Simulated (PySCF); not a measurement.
## Substituent effects on heavy-element NMR

GIAO PBE0/pcSseg-1 with x2c-TZVPall-2c (s decontracted) on the heavy atoms, X2C, PBE0-D3(BJ)/def2-SVP geometries, gas phase, PySCF. M is the heaviest atom of each compound, L the lightest kind of atom bonded to it; the spin change is spin–orbit less spin-free X2C; one conformer each, equivalent atoms averaged; a dash stands where the basis or a missing run makes a value unusable.

Known, with spin–orbit coupling:
```json
{"compound": "Ag(PMe3)Cl", "M": "Ag", "σ(M), ppm": "4013", "δ(M), ppm (reference)": "298 (Ag(NH3)2+)", "L": "P", "σ(L), ppm": "392.6", "spin change at L, ppm": "+9.8", "size of Vzz(M), au": "2.61"}
```

Task: Fill in the table for: Ag(PMe3)F; Ag(PMe3)(OH); Ag(PMe3)H.

Result: 
```csv
compound,M,"σ(M), ppm","δ(M), ppm (reference)",L,"σ(L), ppm","spin change at L, ppm","size of Vzz(M), au"
Ag(PMe3)F,Ag,4037,274 (Ag(NH3)2+),F,394.4,-2.4,2.79
Ag(PMe3)(OH),Ag,3899,413 (Ag(NH3)2+),O,316.4,-3.4,2.95
Ag(PMe3)H,Ag,4047,264 (Ag(NH3)2+),H,27.17,-1.18,3.16
```

Run times: 8 timed runs behind this (inputs of 15 to 16 atoms) took 53 s to 6.2 min of wall time each (median 2.2 min), on one thread of Arm Neoverse V1 or Arm Neoverse V2. The hosts were shared with other jobs.
